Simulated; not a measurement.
Results at the PBE0-D4/def2-TZVP geometry: LUMO energy (ωB97M-V/def2-TZVPP) 0.39 eV; LUMO energy (B3LYP/def2-TZVPP) -1.57 eV; HOMO–LUMO gap (B3LYP/def2-TZVPP) 5.86 eV.

Each molecule was computed in one conformer, which needn't be the lowest.

Task: Which molecule gave them?
A. `[CH3][Ga]([F])[SH]`
B. `C#C/N=C/O`
C. `F[CH2][GaH][SH]`
D. `[NH2][Al]([F])[NH][SiH3]`

Result: C. The others give `[NH2][Al]([F])[NH][SiH3]`: 1.14, -0.69, 6.51; `C#C/N=C/O`: 1.28, -1.14, 5.76; `[CH3][Ga]([F])[SH]`: 0.99, -0.98, 6.63.

B3LYP here is the variant with VWN-RPA as its local correlation; programs differ in this.

Wall times of runs on species here: PBE0-D4/def2-TZVP vibrational analysis (2 runs), 32 to 93 s each. They ran on 4 threads (processor not recorded). Development build of the program.
